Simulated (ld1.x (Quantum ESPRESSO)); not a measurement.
# Pseudopotential generation for Ra (Z = 88): TM, Wu–Cohen, scalar-relativistic.

ld1.x (Quantum ESPRESSO) 7.5 input, shortened:

```
&input
   title='Ra', zed=88., rel=1, dft='WC', iswitch=3,
   config='[Rn] 6d1 7s1 7p0'
 /
 &inputp
   pseudotype=2, tm=.true., lloc=1,
   nlcc=.false.
 /
3
7S  1  0   1.00   0.00  3.58  3.58  0.0
6D  3  2   1.00   0.00  4.92  4.92  0.0
7P  2  1   0.00   0.00  4.40  4.40  0.0
 &test
   configts(1)='6d1 7s1 7p0'
 /
```

Poles of the logarithmic derivatives, all-electron (AE) and pseudo (PS). s: poles at 0.1, 2.1 (AE) and -0.6, 0.1, 2.4, 4.5 (PS) Ry. p: poles at 0.6, 2.9 (AE) and 0.5, 1.4, 3.6 (PS) Ry. d: poles at 0.1, 1.6, 4.1 (AE) and 0.1, 2.1, 4.8 (PS) Ry. Test radius 5.36 bohr.

- Cutoffs needed: 6 Ry and 8 Ry (the cutoffs (Ry, on a coarse ladder) from which the occupation-weighted sum of valence levels, in a spherical-Bessel basis at the reference potential, stays within 10 and 1 mRy of its value at 400 Ry)
- Ghost test: ghost state, extra bound levels that the all-electron valence spectrum of the same l lacks: s at -8.5 eV; a true bound ghost makes a file unfit for plane-wave use (spherical-Bessel basis up to 400 Ry, 20 bohr box)
- Largest excitation error: +194 meV (all-electron minus pseudo) for 6d0 7s0 7p1, out of 7 test configurations

Cost: the run behind this took 1.7 s of wall time on one thread (processor not recorded).
